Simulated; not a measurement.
Species: Pa XVII. Configuration: [Xe] 4f14 5d7. All-electron calculation, non-relativistic Kohn-Sham, PBE, spin-polarised, spherical densities, point nucleus; open shells are filled with parallel spins first (spin-orbit coupling, left out, can overturn this in heavy ions); relativity is left out, which matters for an element this heavy. Program: a radial shooting solver on a logarithmic mesh with Libxc functionals.

Unscreened Slater integrals over Kohn-Sham orbitals (eV). They are taken over the spin-up orbitals.

F0(5d,5d): 29.195
F2(5d,5d): 15.659
F4(5d,5d): 10.788
F0(5d,5p): 30.264
F2(5d,5p): 16.236
G1(5d,5p): 20.586
G3(5d,5p): 13.132
F0(5d,5s): 30.716
G2(5d,5s): 15.996
F0(5p,5p): 31.500
F2(5p,5p): 17.127
F0(5p,5s): 32.025
G1(5p,5s): 22.328
F0(5s,5s): 32.586

Derived for the open shells (J is the average intra-shell exchange parameter used in DFT+U). 5d: Racah B = F2/49 - 5 F4/441 = 0.1973 eV, C = 35 F4/441 = 0.8562 eV, C/B = 4.34, F4/F2 = 0.689, J = (F2 + F4)/14 = 1.889 eV.

Cost: the calculation behind this needed 0.23 s of wall time on one thread (processor not recorded).
